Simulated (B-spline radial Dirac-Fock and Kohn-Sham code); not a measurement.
## Fm 4f7/2: cross section and angular parameters

System: neutral fermium in the configuration 1s2 2s2 2p6 3s2 3p6 3d10 4s2 4p6 4d10 4f14 5s2 5p6 5d10 5f12 6s2 6p6 7s2; threshold 580.6 eV (orbital energy of the model). The computed values come from a radial B-spline solver: Dirac-Hartree-Slater photoionisation with a Latter tail; cross sections with all multipoles, angular parameters from the dipole term and its interference with E2.

For linearly polarised light dσ/dΩ = σ/(4π) [1 + β P₂(cos θ) + (δ + γ cos²θ) sin θ cos φ], with θ from the polarisation vector and φ the angle between the beam and the projection of the electron momentum on the plane normal to the polarisation.

| hν (eV) | σ (kb) | β | γ | δ |
| --- | --- | --- | --- | --- |
| 600 | 59.2 | 0.161 | 0.052 | -0.015 |
| 631 | 132 | 1.658 | 0.151 | -0.005 |
| 717 | 1860 | 0.679 | 0.002 | 0.000 |
| 1010 | 1420 | 0.480 | -0.061 | 0.001 |
| 1150 | 1090 | 0.602 | -0.072 | 0.009 |
| 1170 | 1050 | 0.618 | -0.073 | 0.011 |
| 1253.6 | 898 | 0.679 | -0.073 | 0.017 |
| 1970 | 277 | 0.962 | 0.039 | 0.060 |
| 2500 | 137 | 1.034 | 0.175 | 0.085 |
| 2984.4 | 78.9 | 1.060 | 0.306 | 0.105 |
| 4000 | 30.1 | 1.061 | 0.570 | 0.143 |
| 4870 | 15.2 | 1.037 | 0.770 | 0.174 |
| 5410 | 10.5 | 1.019 | 0.882 | 0.194 |
| 5690 | 8.76 | 1.009 | 0.937 | 0.203 |
| 6290 | 6.08 | 0.987 | 1.047 | 0.224 |
| 7420 | 3.28 | 0.946 | 1.232 | 0.263 |
| 8150 | ? | ? | ? | ? |
| 9251.7 | 1.41 | 0.884 | 1.474 | 0.325 |
| 12000 | 0.502 | 0.804 | 1.749 | 0.415 |
| 15000 | 0.201 | 0.733 | 1.969 | 0.509 |

Q: Give the values at 8150 eV.

A: σ = 2.30 kb, β = 0.921, γ = 1.336, δ = 0.288.
